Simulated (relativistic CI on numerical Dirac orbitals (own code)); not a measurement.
# Energy levels of Lr LXXXIV

Method of calculation: Dirac-Coulomb-Breit CI, orbitals from a KLI potential per configuration, a model potential for QED, unscaled Slater integrals (own radial code, finite nucleus).

Configurations in the expansion (outside the closed core [Ne]): 3s²3p⁶3d², 3s²3p⁵3d³, 3s3p⁶3d³, 3s²3p⁶3d4s, 3s²3p⁶3d4p, 3s²3p⁶3d4d, 3s²3p⁵3d²4s, 3s²3p⁶3d4f, 3s²3p⁵3d²4p, 3s²3p⁶4s², 3s²3p⁵3d²4d, 3p⁶3d⁴, 3p⁵3d⁵, 3p⁵3d⁴4s. Double excitations out of closed p, d and f shells are left out; levels of such configurations are missing from the list, as are those of other unlisted configurations, and high levels can miss mixing partners. These lack a partner that the ground configuration has and come out too high: 3s²3p⁵3d²4p, 3s²3p⁵3d²4d.

The lowest level is 3s²3p⁶3d² ³F2, with 69 % of that term; Hund's rules for 3s²3p⁶3d² give ³F with J = 2, in agreement.

```csv
No.,Configuration,Term,J,E (Ry),%,Landé g
1,3s²3p⁶3d²,³F,2,0.0000,69,0.762
2,3s²3p⁶3d²,³P,0,2.9038,63,
3,3s²3p⁶3d²,³F,3,25.4780,100,1.057
4,3s²3p⁶3d²,³P,2,26.6630,50,1.145
5,3s²3p⁶3d²,¹G,4,26.9965,77,1.031
6,3s²3p⁶3d²,³P,1,27.3593,100,1.477
7,3p⁵3d³(2D),³D°,2,31.4272,28,1.053
8,3p⁵3d³(2D),³P°,1,32.2903,25,1.025
9,3p⁵3d³(2D),³F°,3,32.4962,26,1.038
10,3p⁵3d³(2D),³P°,0,32.5412,52,
11,3s²3p⁶3d²,³F,4,51.8306,77,1.168
12,3s²3p⁶3d²,¹D,2,52.9297,48,1.180
13,3s²3p⁶3d²,¹S,0,55.7076,63,
14,3p⁵3d³(4F),⁵F°,3,55.7689,38,1.232
15,3p⁵3d³(4F),⁵G°,4,56.3605,33,1.162
16,3p⁵3d³(2P),³P°,2,56.6007,22,1.353
17,3p⁵3d³(2G),³H°,6,57.0068,41,1.080
18,3p⁵3d³(4F),⁵D°,2,57.0949,39,1.204
19,3p⁵3d³(2F),³G°,5,57.1606,34,1.111
20,3p⁵3d³(4F),⁵D°,1,57.1786,39,0.982
21,3p⁵3d³(4F),³G°,3,57.3993,42,1.037
22,3p⁵3d³(2G),³F°,4,57.4148,26,1.027
23,3p⁵3d³(4F),⁵D°,0,57.4473,42,
24,3p⁵3d³(4F),³G°,4,58.1015,37,1.072
25,3p⁵3d³(4P),³D°,2,58.4018,34,1.192
26,3p⁵3d³(2P),³S°,1,58.5461,31,1.617
27,3p⁵3d³(2G),³G°,3,58.6309,27,1.100
28,3p⁵3d³(2G),¹H°,5,58.9090,33,1.044
29,3p⁵3d³(2D),³F°,4,60.6180,48,1.188
30,3p⁵3d³(2D),³P°,2,61.1122,26,1.137
```

Energies count from the lowest computed level; ° marks odd parity. Percentages are summed over parent terms; the parents shown are those of the largest component, closed shells are left out there.

The mean weight of the leading LS term, summed over parents, in these 30 levels is 46 %, and that of the leading jj configuration (from the same eigenvectors) 100 %, so jj coupling describes them better and the LS labels are nominal.

At this charge energies of transitions that change n are usually good to better than 1 %, and those within a shell (Δn = 0) to a few per cent.

LS names give the leading component of a level, which can be under half, so a name can repeat, a term be missing and a line seem to break the LS rules.

Time and hardware: the run behind this took 1.9 s of wall time on one thread of Intel Xeon Platinum 8488C (Sapphire Rapids). The host was shared with other jobs.
